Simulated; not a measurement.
Program: an electronic-structure code. Geometries: PBE0-D4/def2-TZVP. ΔE: electronic, gas phase. CBS: MP2 limit from def2 TZ/QZ plus the TZ coupled-cluster correction, frozen cores. DFT in def2-TZVPP. One conformer a species, not always the lowest.

Consider the isomerisation: `C/N=C(\C)[SiH3]` → `CCC(=N)[SiH3]`.

```json
{"level": "r2SCAN-D4", "ΔE (kJ/mol)": "-20.0", "difference from CCSD(T)/CBS": "4.4"}
{"level": "ωB97X-V", "ΔE (kJ/mol)": "-22.6", "difference from CCSD(T)/CBS": "1.8"}
{"level": "ωB97M-V", "ΔE (kJ/mol)": "-23.8", "difference from CCSD(T)/CBS": "0.6"}
{"level": "B2PLYP", "ΔE (kJ/mol)": "-21.2", "difference from CCSD(T)/CBS": "3.2"}
{"level": "PBE", "ΔE (kJ/mol)": "-18.8", "difference from CCSD(T)/CBS": "5.6"}
{"level": "r2SCAN", "ΔE (kJ/mol)": "-19.9", "difference from CCSD(T)/CBS": "4.5"}
{"level": "HF/def2-TZVPP", "ΔE (kJ/mol)": "-25.5", "difference from CCSD(T)/CBS": "-1.1"}
{"level": "MP2/def2-TZVPP", "ΔE (kJ/mol)": "-24.0", "difference from CCSD(T)/CBS": "0.4"}
{"level": "SCS-MP2/def2-TZVPP", "ΔE (kJ/mol)": "-23.9", "difference from CCSD(T)/CBS": "0.5"}
{"level": "CCSD/def2-TZVPP", "ΔE (kJ/mol)": "-25.6", "difference from CCSD(T)/CBS": "-1.2"}
{"level": "CCSD(T)/def2-TZVPP", "ΔE (kJ/mol)": "-24.7", "difference from CCSD(T)/CBS": "-0.3"}
{"level": "HF/def2-QZVPP", "ΔE (kJ/mol)": "-25.3", "difference from CCSD(T)/CBS": "-0.9"}
{"level": "MP2/def2-QZVPP", "ΔE (kJ/mol)": "-23.7", "difference from CCSD(T)/CBS": "0.7"}
{"level": "HF/CBS(def2)", "ΔE (kJ/mol)": "-25.2", "difference from CCSD(T)/CBS": "-0.8"}
{"level": "MP2/CBS(def2)", "ΔE (kJ/mol)": "-23.6", "difference from CCSD(T)/CBS": "0.8"}
{"level": "CCSD/CBS(def2)", "ΔE (kJ/mol)": "-25.3", "difference from CCSD(T)/CBS": "-0.9"}
{"level": "CCSD(T)/CBS", "ΔE (kJ/mol)": "-24.4", "difference from CCSD(T)/CBS": "0"}
```

Largest T1 diagnostic among the species: 0.012.

CCSD(T)/CBS has its own doubt, a few kJ/mol and more with outer-core shells, so smaller differences from it don't rank the levels.

Wall-clock times of runs on species here (14 atoms): PBE0-D4/def2-TZVPP single point (2 runs), 3.5 to 5.5 s each; wB97X-V/def2-TZVPP single point (2 runs), 9.5 to 12 s each; B97M-V/def2-TZVPP single point, 14 s; MP2/def2-QZVPP single point (2 runs), 43 to 56 s each; PBE0-D4/def2-TZVP relaxation (2 runs), 54 to 57 s each; CCSD(T)/def2-TZVPP single point (2 runs), 4.8 to 5.4 min each. They ran on 4 threads of Arm Neoverse V1. The hosts were shared, so the times are rough. The program was a development build.
